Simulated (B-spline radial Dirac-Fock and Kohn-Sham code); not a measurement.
Level of theory: multi-electron Dirac-Fock with separately optimised hole states, Breit and Lamb-shift corrections added in first order; a radial finite-basis atomic code. No correlation.

Question: An atom or ion in its tabulated ground configuration has these computed binding energies (the last is its least bound level). Which is it?

| level | binding energy (eV) |
| --- | --- |
| K | 71833.9 |
| L1 | 15921.8 |
| L2 | 15414.6 |
| M1 | 6302.7 |
| M2,3 | 5894.2 |

Answer: Ta⁵⁷⁺: Z = 73 with 16 electrons, [Ne] 3s2 3p4. The hydrogen-like estimate √(E/Ry) = 72.7 for the K level lies 0.3 below Z (screening lowers it, relativity raises it); the outermost level, at 5894.2 eV, fixes the charge.

Question: An atom or ion in its tabulated ground configuration has these computed binding energies (the last is its least bound level). Which is it?

| level | binding energy (eV) |
| --- | --- |
| 1s | 20111.3 |
| 2s | 4372.1 |
| 2p | 4151.9 |

Answer: Zr³²⁺: Z = 40 with 8 electrons, [He] 2s2 2p4. The hydrogen-like estimate √(E/Ry) = 38.4 for the K level lies 1.6 below Z; the outermost level, at 4151.9 eV, fixes the charge.

Question: An atom or ion in its tabulated ground configuration has these computed binding energies (the last is its least bound level). Which is it?

```
level  binding energy (eV)
   L1              25413.8
   M4               4502.4
   N1               1901.3
   N2               1714.4
   N4               1105.6
   P1                181.4
 O6,7                136.6
```

Answer: Bk⁹⁺: Z = 97 with 88 electrons, [Xe] 4f14 5d10 5f6 6s2 6p2.
